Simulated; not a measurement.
Reactions of ClH5OSSi2, SMILES `O[SiH2][SiH](S)Cl`.

Program: an electronic-structure code. Geometries: PBE0-D4/def2-TZVP. ΔE: electronic, gas phase. CBS: MP2 limit from def2 TZ/QZ plus the TZ coupled-cluster correction, frozen cores. This one scheme is used for every species. DFT in def2-TZVPP. For Ge outer-core shells are correlated without core-valence functions, which leaves a few kJ/mol of doubt a bond. Scalar relativity is left out up to krypton. Each species was taken in one conformer, which may not be the lowest.

```csv
reaction,ωB97M-V (kcal/mol),CCSD(T)/CBS(def2) (kcal/mol)
`O[SiH2][SiH](S)Cl` + SiH₄ → `O[SiH2][SiH]([SiH3])Cl` + H₂S,15.5,14.4
`O[SiH2][SiH](S)Cl` + H₂O → `O[SiH](S)Cl` + `O[SiH3]`,-26.9,-25.2
`O[SiH2][SiH](S)Cl` + SiH₄ → `O[SiH2][SiH]([SiH3])S` + HCl,23.9,22.3
`O[SiH2][SiH](S)Cl` → `O[SiH](S)Cl` + `[SiH2]`,48.7,50.7
`O[SiH2][SiH](S)Cl` + `[NH2][GeH2][OH]` → `O[SiH2][NH][GeH2][OH]` + `S[SiH2]Cl`,-22.8,-22.0
`O[SiH2][SiH](S)Cl` + H–F → `O[SiH2][SiH](F)S` + HCl,-7.4,-6.6
`O[SiH2][SiH](S)Cl` + `SS` → `O[SiH2]SS` + `S[SiH2]Cl`,-18.1,-17.6
`O[SiH2][SiH](S)Cl` + `C[SiH2]N` → `C[SiH](N)[SiH2]O` + `S[SiH2]Cl`,2.0,2.3
`O[SiH2][SiH](S)Cl` + `CNBO` → `C[SiH](S)Cl` + `OBN[SiH2]O`,-36.0,-35.6
`O[SiH2][SiH](S)Cl` → `O[SiH2]S[SiH2]Cl`,-20.1,-19.4
```

Largest T1 diagnostic: 0.014, for `[SiH2]`.

Wall-clock times of runs on species here: PBE0-D4/def2-TZVP vibrational analysis (17 runs), 0.8 s to 2.8 min each. They ran on 2 to 4 threads of various AMD EPYC, Arm Neoverse and Intel Xeon processors (where recorded). Some shared hosts; development build.
